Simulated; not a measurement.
Reactions of `FB([SiH3])[SeH]`.

Gas-phase electronic energies from the program, PBE0-D4/def2-TZVP geometries. CBS: MP2 limit from def2 TZ/QZ plus the TZ coupled-cluster correction, frozen cores. DFT in def2-TZVPP. For Br, Ga, Mg, Se outer-core shells are correlated without core-valence functions, which leaves a few kJ/mol of doubt a bond. Scalar relativity is left out up to krypton. Each species was taken in one conformer, which may not be the lowest. Close contacts that the SMILES don't draw, and that count in the energies: Br···Al 2.72 Å in `[OH][AlH][CH2]Br`; Se···Al 2.72 Å in `[OH][AlH][CH2][SeH]`.

| reaction | ωB97M-V (kJ/mol) | HF/CBS(def2) (kJ/mol) |
| --- | --- | --- |
| `FB([SiH3])[SeH]` + CH₃NH₂ → `CNB(F)[SiH3]` + H₂Se | -73 | -74 |
| `FB([SiH3])[SeH]` + `BOCO` → `OCOB[SeH]` + `FB[SiH3]` | 20 | 16 |
| `FB([SiH3])[SeH]` + `[F][GaH][F]` → `[F][Ga]([F])[SeH]` + `FB[SiH3]` | -11 | -31 |
| `FB([SiH3])[SeH]` + `[OH][AlH][CH2]Br` → `[OH][AlH][CH2][SeH]` + `FB([SiH3])Br` | -30 | -28 |
| `FB([SiH3])[SeH]` + `F[Si]([SiH3])(Cl)Cl` → `FB(Cl)[SeH]` + `F[Si]([SiH3])([SiH3])Cl` | 9 | 11 |
| `FB([SiH3])[SeH]` + `C=CCN` → `C=CCN[SiH3]` + `FB[SeH]` | -73 | -87 |
| `FB([SiH3])[SeH]` + `[OH][MgH]` → `[MgH][O][SiH3]` + `FB[SeH]` | -140 | -173 |

**Question.** Give the CCSD(T)/CBS values in the same order. (Best estimate.)

**Answer.** The calculation gave: -65, 20, -13, -30, 9, -70, -141 kJ/mol.

Largest T1 diagnostic: 0.015, for `[F][GaH][F]`.

Wall times of runs on species here (3 to 14 atoms): PBE0-D4/def2-TZVPP single point (20 runs), 0.4 to 4.2 s each; wB97M-V/def2-TZVPP single point (20 runs), 1.7 to 16 s each; PBE0-D4/def2-TZVP relaxation (20 runs), 3.7 to 91 s each; PBE0-D4/def2-TZVP vibrational analysis (16 runs), 4.2 s to 4.2 min each. They ran on 2 to 4 threads of various AMD EPYC, Arm Neoverse and Intel Xeon processors (where recorded). Some hosts were shared with other jobs. The program was a development build.
